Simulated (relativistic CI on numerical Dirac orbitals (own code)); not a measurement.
**Line list: Electric-dipole lines, Hs97+**

These numbers are calculated, not measured: Dirac-Coulomb-Breit CI, KLI orbitals optimised for each configuration, model QED, unscaled Slater integrals (own radial code, finite nucleus).

Configuration list (outside the closed core [Ne]): 3s, 3p, 3d, 4s, 4p, 4d, 4f, 5s, 5p, 5d, 5f, 5g, 6s, 6p, 6d. Levels of other configurations are missing.

| λ vac (Å) | Lower | Upper | A (s⁻¹) | log gf | S velocity/length |
| --- | --- | --- | --- | --- | --- |
| 1.2396 | 3d 2D_3/2 [4] | 5f 2F°_5/2 [18] | 4.60e+14 | -0.20 | 1.00 |
| 1.2952 | 3d 2D_5/2 [5] | 5f 2F°_7/2 [19] | 4.42e+14 | -0.05 | 1.00 |
| 1.7099 | 3p 2P°_3/2 [3] | 4d 2D_5/2 [10] | 6.29e+14 | 0.22 | 0.99 |
| 1.7701 | 3d 2D_3/2 [4] | 4f 2F°_5/2 [11] | 1.29e+15 | 0.56 | 1.00 |
| 1.8731 | 3d 2D_5/2 [5] | 4f 2F°_7/2 [12] | 1.29e+15 | 0.73 | 1.00 |
| 3.7108 | 4p 2P°_3/2 [8] | 5d 2D_5/2 [17] | 1.23e+14 | 0.18 | 1.00 |
| 3.8094 | 4d 2D_3/2 [9] | 5f 2F°_5/2 [18] | 2.25e+14 | 0.47 | 1.00 |
| 4.0050 | 4d 2D_5/2 [10] | 5f 2F°_7/2 [19] | 2.38e+14 | 0.66 | 1.00 |
| 4.0684 | 4f 2F°_5/2 [11] | 5g 2G_7/2 [20] | 3.89e+14 | 0.89 | 1.00 |
| 4.1549 | 4f 2F°_7/2 [12] | 5g 2G_9/2 [21] | 3.92e+14 | 1.01 | 1.00 |
| 4.4182 | 3p 2P°_1/2 [2] | 3d 2D_3/2 [4] | 6.98e+13 | -0.09 | 1.02 |
| 4.4231 | 3s 2S_1/2 [1] | 3p 2P°_3/2 [3] | 9.37e+13 | 0.04 | 1.00 |
| 4.7470 | 4p 2P°_3/2 [8] | 5s 2S_1/2 [13] | 1.30e+14 | -0.05 | 1.00 |
| 6.8699 | 5p 2P°_3/2 [15] | 6d 2D_5/2 [26] | 3.51e+13 | 0.17 | 0.99 |
| 10.867 | 4s 2S_1/2 [6] | 4p 2P°_3/2 [8] | 2.20e+13 | 0.19 | 1.01 |
| 10.925 | 4p 2P°_1/2 [7] | 4d 2D_3/2 [9] | 1.97e+13 | 0.15 | 1.01 |
| 21.806 | 5s 2S_1/2 [13] | 5p 2P°_3/2 [15] | 7.01e+12 | 0.30 | 1.01 |
| 21.940 | 5p 2P°_1/2 [14] | 5d 2D_3/2 [16] | 6.66e+12 | 0.28 | 1.01 |
| 38.454 | 6s 2S_1/2 [22] | 6p 2P°_3/2 [24] | 2.73e+12 | 0.38 | 1.02 |
| 38.682 | 6p 2P°_1/2 [23] | 6d 2D_3/2 [25] | 2.67e+12 | 0.38 | 1.02 |

Terms are leading LS components. Brackets give the number of a level in order of energy, since labels repeat. The list gives strong lines, with weight on those to low levels. Levels whose partners in the same complex of configurations lie outside the list can be far off, and so can their lines. Rates are taken at the computed energies, electric ones in the length gauge. A velocity-to-length ratio far from 1 marks an uncertain rate.

At this charge energies of transitions that change n are usually good to better than 1 %, and those within a shell (Δn = 0) to a few per cent.

Time and hardware: the calculation behind this took 0.8 s of wall time on one thread (processor not recorded).
